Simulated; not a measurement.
The numbers below are computed, except where a source is named.
Rf, configuration [Rn] 5f14 6d2 7s2.

Code: a radial shooting solver on a logarithmic mesh with Libxc functionals. Model: scalar-relativistic Kohn-Sham, exchange-only PBE, spin-polarised, spherical densities, point nucleus; open shells are filled with parallel spins first (spin-orbit coupling, left out, can overturn this in heavy ions).

Energy parts (eV):
| part | energy |
|---|---|
| total | -1048130.91 |
| kinetic | 1322762.02 |
| electron-nucleus | -2736748.27 |
| Hartree | 381819.67 |
| exchange | -15964.32 |

Orbitals (lengths in bohr, moments of r in powers of bohr; <r^-3> diverges for s and p1/2):
orbital  occ.  eigenvalue (eV)  <r^-3>   <1/r>      <r>
1s down     1        -158317.8       -   158.3  0.01119
1s up       1        -158317.8       -   158.3  0.01119
2s up       1        -31109.81       -   37.30  0.04696
2s down     1        -31109.79       -   37.30  0.04696
2p up       3        -24408.09   81830   28.35  0.04577
2p down     3        -24408.07   81830   28.35  0.04577
3s down     1        -8148.827       -   13.49   0.1218
3s up       1        -8148.827       -   13.49   0.1218
3p down     3        -6341.174   20860   11.04   0.1295
3p up       3        -6341.173   20860   11.04   0.1295
3d up       5        -5087.468    2028   10.07   0.1187
3d down     5        -5087.459    2028   10.07   0.1187
4s up       1        -2219.828       -   5.905   0.2609
4s down     1        -2219.814       -   5.905   0.2609
4p up       3        -1633.985    5845   4.963   0.2876
4p down     3        -1633.972    5845   4.963   0.2876
4d up       5        -1156.158   529.6   4.466   0.2969
4d down     5        -1156.142   529.6   4.466   0.2969
4f up       7        -685.5823   123.3   4.123   0.2851
4f down     7        -685.5700   123.3   4.123   0.2851
5s up       1        -525.0803       -   2.755   0.5241
5s down     1        -525.0498       -   2.755   0.5241
5p up       3        -335.1782    1562   2.302   0.5998
5p down     3        -335.1587    1562   2.302   0.5998
5d up       5        -168.2286   120.4   1.942   0.6882
5d down     5        -168.2115   120.4   1.943   0.6881
6s up       1         -76.7034       -   1.174    1.140
6s down     1         -76.4006       -   1.178    1.137
6p up       3         -32.6945   236.8  0.8828    1.468
6p down     3         -31.9790   241.6  0.8897    1.458
5f up       7         -16.3885   16.25   1.402   0.9465
5f down     7         -16.2142   16.38   1.408   0.9402
7s up       1          -5.7049       -  0.3832    3.278
7s down     1          -4.5080       -  0.3714    3.399
6d up       2          -1.9037   5.397  0.4584    2.913
6d down     0          -0.7604   5.031  0.4350    3.222

The highest occupied level is 6d up at -1.904 eV. The density falls to 0.001 e/bohr^3 at r = 5.02 bohr. For comparison, the ionisation energy in NIST's Atomic Spectra Database is 6.02 eV (theoretical). In exact Kohn-Sham theory the highest level is minus the ionisation energy, but local and semilocal functionals leave it too shallow, through self-interaction and a potential that decays too fast; potentials with the right tail come closer. Summed over all electrons, <r^2> = 91.10 bohr^2, which gives a Langevin (diamagnetic) susceptibility term of -72.2 x 10^-6 cm^3/mol. Spin moment in Bohr magnetons: 2.

The calculation behind this took 0.49 s (wall time) on one thread (processor not recorded).
